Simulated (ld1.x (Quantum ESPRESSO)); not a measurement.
Building the ultrasoft potential for beryllium (PW91, non-relativistic).

Input for ld1.x (Quantum ESPRESSO) 7.5:

```
&input
   title='Be', zed=4., rel=0, dft='PW91', iswitch=3,
   config='[He] 2s2 2p0',
   nld=2, rlderiv=4.95, eminld=-10.0, emaxld=5.0, deld=0.04
 /
 &inputp
   pseudotype=3, tm=.true., lloc=-2, rcloc=1.00,
   nlcc=.false.,
   which_augfun='PSQ', rmatch_augfun_nc=.true.,
   file_pseudopw='Be.UPF', file_wfcaegen='ae.wfc', file_wfcncgen='nc.wfc', file_beta='beta', file_chi='chi', file_wfcusgen='us.wfc'
 /
4
1S  1  0   2.00   0.00  0.65  0.75  0.0
2S  2  0   2.00   0.00  0.65  0.75  0.0
2P  2  1   0.00   0.00  3.60  4.55  0.0
2P  2  1   0.00   0.25  3.60  4.55  0.0
 &test
   configts(1)='1s2 2s2 2p0'
 /
```

Command:

```bash
ld1.x < Be.in > Be.out
```

The program printed (shortened: banner, matrices, multipoles, cross overlaps and the repeated all-electron block are left out):

```
Program LD1 v.7.5
     --------------------------- All-electron run ----------------------------

     Be

     atomic number is  4.00
     dft =PW91   lsd =0 sic =0 latt =0  beta=0.20 tr2=1.0E-14
     Exchange-correlation= PW91
                           (   1   4   2   2   0   0   0)
     mesh =1041 r(mesh) = 100.85720 a.u. xmin = -7.00 dx = 0.01250
     1 Ry =  13.60569312 eV

     n l     nl                  e(Ry)          e(Ha)          e(eV)
     1 0     1S 1( 2.00)        -7.8231        -3.9116      -106.4389
     2 0     2S 1( 2.00)        -0.4144        -0.2072        -5.6380
     2 1     2P 1( 0.00)        -0.1508        -0.0754        -2.0524

     final scf error:  3.1E-15 reached in  21 iterations

     Etot =     -29.296111 Ry,     -14.648056 Ha,    -398.593899 eV

     Ekin =      29.149168 Ry,      14.574584 Ha,     396.594632 eV
     Encl =     -67.313296 Ry,     -33.656648 Ha,    -915.844046 eV
     Eh   =      14.345131 Ry,       7.172565 Ha,     195.175444 eV
     Exc  =      -5.477114 Ry,      -2.738557 Ha,     -74.519929 eV

     normalization and overlap integrals

     s(1S/1S) =  1.000000  <r> =   0.4206  <r2> =    0.2413  r(max) =   0.2661
     s(2S/2S) =  1.000000  <r> =   2.6047  <r2> =    8.1642  r(max) =   2.0415
     s(2P/2P) =  1.000000  <r> =   3.2408  <r2> =   13.4298  r(max) =   2.2846

     ------------------------ End of All-electron run ------------------------

     --------------------- Generating US pseudopotential ---------------------

      Generating local potential from pseudized AE potential:
      Matching radius rcloc =   1.0000
      Enforcing V''(0)=0 (lloc=-2)

      Local pseudo, rcloc= 0.989 Estimated cut-off energy=    24.06 Ry
      Wfc-us  1S rcutus= 0.751  Estimated cut-off energy=    89.31 Ry
      Wfc-us  2S rcutus= 0.751  Estimated cut-off energy=   188.55 Ry
      Wfc-us  2P rcutus= 4.544  Estimated cut-off energy=     3.87 Ry
      Wfc-us  2P rcutus= 4.544  Estimated cut-off energy=     7.73 Ry

     Q pseudized with Bessel functions
     Expected ecutrho=     676.1729 due to l1=  0   l2=  1

     ------------------- End of pseudopotential generation -------------------

     Computing logarithmic derivative in   4.92821
     Computing logarithmic derivative in   4.92821
     Computing the partial wave expansion
     R is outside the sphere for l=    0 j= 0.00
     R is outside the sphere for l=    0 j= 0.00
     R is outside the sphere for l=    1 j= 0.00
     R is outside the sphere for l=    1 j= 0.00

     ---------------------- Testing the pseudopotential ----------------------

     Be

     atomic number is  4.00   valence charge is  4.00
     dft =PW91   lsd =0 sic =0 latt =0  beta=0.20 tr2=1.0E-14
     mesh =1041 r(mesh) = 100.85720 xmin = -7.00 dx = 0.01250

     n l     nl             e AE (Ry)        e PS (Ry)    De AE-PS (Ry)
     1 0     1S   1( 2.00)       -7.82312       -7.82312        0.00000
     2 0     2S   1( 2.00)       -0.41439       -0.41439        0.00000
     2 1     2P   1( 0.00)       -0.15085       -0.15085        0.00000

     eps = 1.5E-15  iter =  1

     Etot =     -29.296111 Ry,     -14.648056 Ha,    -398.593899 eV
     Etotps =   -28.929458 Ry,     -14.464729 Ha,    -393.605321 eV

     Ekin =      13.498059 Ry,       6.749030 Ha,     183.650453 eV
     Encl =     -34.009252 Ry,     -17.004626 Ha,    -462.719449 eV
     Ehrt =      13.925638 Ry,       6.962819 Ha,     189.467955 eV
     Ecxc =      -5.226294 Ry,      -2.613147 Ha,     -71.107353 eV
     Epseu=     -17.117608 Ry,      -8.558804 Ha,    -232.896928 eV

     ---------------------- End of pseudopotential test ----------------------
```

The ghost test of this file was not conclusive. Its overlap operator is not positive definite in a basis up to 400 Ry (lowest eigenvalue p -28.76), so the file is unfit for use: the generalised eigenproblem breaks down once the basis is large enough, and its test numbers describe a broken file.

Generation and configuration tests took about 1.2 s on one core of a shared server CPU.

Transferability test of the new file with ld1.x, input:

```
&input
   title='Be', zed=4., rel=0, dft='PW91', iswitch=2,
   config='[He] 2s2 2p0'
 /
 &test
   file_pseudo='Be.UPF', nconf=8,
   configts(1)='1s2 2s2 2p0',
   configts(2)='1s2 2s1 2p0',
   configts(3)='1s2 2s0 2p0',
   configts(4)='1s2 2s1.5 2p0',
   configts(5)='1s2 2s1 2p1',
   configts(6)='1s2 2s0 2p1',
   configts(7)='1s2 2s0 2p2',
   configts(8)='1s1 2s2 2p0'
 /
```

```bash
ld1.x < Be.test.in > Be.test.out
```

Pseudopotential blocks of its output, shortened (energy terms left out; the distinct warnings before each block abridged to one line each):

```
     ---------------------- Testing the pseudopotential ----------------------

     n l     nl             e AE (Ry)        e PS (Ry)    De AE-PS (Ry)
     1 0     1S   1( 2.00)       -7.82312       -7.82312       -0.00000
     2 0     2S   1( 2.00)       -0.41439       -0.41439       -0.00000
     2 1     2P   1( 0.00)       -0.15085       -0.15085        0.00000

     eps = 6.6E-16  iter =  1

     Etot =     -29.296111 Ry,     -14.648056 Ha,    -398.593899 eV
     Etotps =   -28.929458 Ry,     -14.464729 Ha,    -393.605321 eV

     ---------------------- End of pseudopotential test ----------------------

          Warning: n=1, l=0 expected 0 nodes, found 1
     ---------------------- Testing the pseudopotential ----------------------

     n l     nl             e AE (Ry)        e PS (Ry)    De AE-PS (Ry)
     1 0     1S   1( 2.00)       -8.67468       -8.67214       -0.00254
     2 0     2S   1( 1.00)       -1.00872       -1.00863       -0.00009
     2 1     2P   1( 0.00)       -0.72021       -0.67942       -0.04079  !

     eps = 7.3E-15  iter =  6

     Etot =     -28.592146 Ry,     -14.296073 Ha,    -389.015967 eV
     Etotps =   -28.225523 Ry,     -14.112762 Ha,    -384.027806 eV
     dEtot_ae =       0.703965 Ry
     dEtot_ps =       0.703934 Ry,   Delta E=       0.000031 Ry

     ---------------------- End of pseudopotential test ----------------------

          Warning: n=2, l=1 expected 0 nodes, found 1
     ---------------------- Testing the pseudopotential ----------------------

     n l     nl             e AE (Ry)        e PS (Ry)    De AE-PS (Ry)
     1 0     1S   1( 2.00)       -9.74015       -9.73233       -0.00782  !
     2 0     2S   1( 0.00)       -1.52876       -1.52840       -0.00036
     2 1     2P   1( 0.00)       -1.27213       -1.10720       -0.16493  !

     eps = 2.4E-15  iter =  7

     Etot =     -27.268069 Ry,     -13.634034 Ha,    -371.000973 eV
     Etotps =   -26.901685 Ry,     -13.450842 Ha,    -366.016064 eV
     dEtot_ae =       2.028043 Ry
     dEtot_ps =       2.027773 Ry,   Delta E=       0.000270 Ry

     ---------------------- End of pseudopotential test ----------------------

          ---------------------- Testing the pseudopotential ----------------------

     n l     nl             e AE (Ry)        e PS (Ry)    De AE-PS (Ry)
     1 0     1S   1( 2.00)       -8.21892       -8.21795       -0.00097
     2 0     2S   1( 1.50)       -0.70013       -0.70011       -0.00002
     2 1     2P   1( 0.00)       -0.41890       -0.40872       -0.01018  !

     eps = 3.0E-15  iter =  8

     Etot =     -29.018658 Ry,     -14.509329 Ha,    -394.818951 eV
     Etotps =   -28.652009 Ry,     -14.326004 Ha,    -389.830440 eV
     dEtot_ae =       0.277454 Ry
     dEtot_ps =       0.277449 Ry,   Delta E=       0.000005 Ry

     ---------------------- End of pseudopotential test ----------------------

          ---------------------- Testing the pseudopotential ----------------------

     n l     nl             e AE (Ry)        e PS (Ry)    De AE-PS (Ry)
     1 0     1S   1( 2.00)       -7.92725       -7.95636        0.02911  !
     2 0     2S   1( 1.00)       -0.45537       -0.46500        0.00963  !
     2 1     2P   1( 1.00)       -0.18830       -0.19570        0.00740  !

     eps = 6.1E-15  iter = 14

     Etot =     -29.030631 Ry,     -14.515315 Ha,    -394.981850 eV
     Etotps =   -28.663183 Ry,     -14.331592 Ha,    -389.982474 eV
     dEtot_ae =       0.265481 Ry
     dEtot_ps =       0.266274 Ry,   Delta E=      -0.000794 Ry

     ---------------------- End of pseudopotential test ----------------------

          ---------------------- Testing the pseudopotential ----------------------

     n l     nl             e AE (Ry)        e PS (Ry)    De AE-PS (Ry)
     1 0     1S   1( 2.00)       -8.71323       -8.92342        0.21019  !
     2 0     2S   1( 0.00)       -1.01267       -1.08073        0.06806  !
     2 1     2P   1( 1.00)       -0.72608       -0.74412        0.01804  !

     eps = 5.6E-15  iter = 13

     Etot =     -28.304537 Ry,     -14.152268 Ha,    -385.102842 eV
     Etotps =   -27.892618 Ry,     -13.946309 Ha,    -379.498404 eV
     dEtot_ae =       0.991574 Ry
     dEtot_ps =       1.036839 Ry,   Delta E=      -0.045265 Ry

     ---------------------- End of pseudopotential test ----------------------

          ---------------------- Testing the pseudopotential ----------------------

     n l     nl             e AE (Ry)        e PS (Ry)    De AE-PS (Ry)
     1 0     1S   1( 2.00)       -8.01589       -8.15932        0.14343  !
     2 0     2S   1( 0.00)       -0.48602       -0.52443        0.03841  !
     2 1     2P   1( 2.00)       -0.21784       -0.24669        0.02886  !

     eps = 3.6E-15  iter = 18

     Etot =     -28.762845 Ry,     -14.381422 Ha,    -391.338439 eV
     Etotps =   -28.390156 Ry,     -14.195078 Ha,    -386.267747 eV
     dEtot_ae =       0.533266 Ry
     dEtot_ps =       0.539302 Ry,   Delta E=      -0.006035 Ry

     ---------------------- End of pseudopotential test ----------------------

          ---------------------- Testing the pseudopotential ----------------------

     n l     nl             e AE (Ry)        e PS (Ry)    De AE-PS (Ry)
     1 0     1S   1( 1.00)      -11.13660      -11.00147       -0.13513  !
     2 0     2S   1( 2.00)       -1.32853       -1.32288       -0.00565  !
     2 1     2P   1( 0.00)       -1.03693       -0.83752       -0.19941  !

     eps = 4.0E-15  iter = 15

     Etot =     -19.851333 Ry,      -9.925667 Ha,    -270.091145 eV
     Etotps =   -19.545341 Ry,      -9.772671 Ha,    -265.927916 eV
     dEtot_ae =       9.444778 Ry
     dEtot_ps =       9.384116 Ry,   Delta E=       0.060662 Ry

     ---------------------- End of pseudopotential test ----------------------
```
